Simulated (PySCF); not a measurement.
C3H2F2O2, SMILES FC1(OC(=C)O1)F.

Coordinates come from a TPSSh-D3(BJ)/def2-SVP optimisation. This is a generated structure with no PubChem entry under its InChIKey; it may be hypothetical.

Two levels are set side by side: TDDFT-PBE/def2-SVPD (PySCF) and TDDFT-PBE0/def2-SVPD (PySCF). Vertical, same geometry. The lowest singlet is HOMO→LUMO+1 100 % with PBE and HOMO→LUMO+1 96 % with the other functional; states are paired by order. Differences are taken from unrounded values.

| quantity | TDDFT-PBE0 |
|---|---|
| lowest singlet excitation (eV) | 7.15 |
| lowest triplet excitation (TDA) (eV) | 4.67 |
| first bright state (f over 0.05) (eV) | 7.66 |
| its oscillator strength | 0.47 |

Q: What does TDDFT-PBE give, and how far is it from TDDFT-PBE0? (The exact figures need the calculation; the answer reports its results.)

A: 
```csv
quantity,TDDFT-PBE,TDDFT-PBE minus TDDFT-PBE0
lowest singlet excitation (eV),6.48,-0.67
lowest triplet excitation (TDA) (eV),4.77,0.10
first bright state (f over 0.05) (eV),7.32,-0.33
its oscillator strength,0.40,-0.07
```

A lower first singlet is the usual sign of a functional without exact exchange. Differences between two approximate levels are no errors against the true value.

Rough cost on one machine, each run with all the roots and properties that it gave: TDDFT-PBE0 against TDDFT-PBE about 3 times.
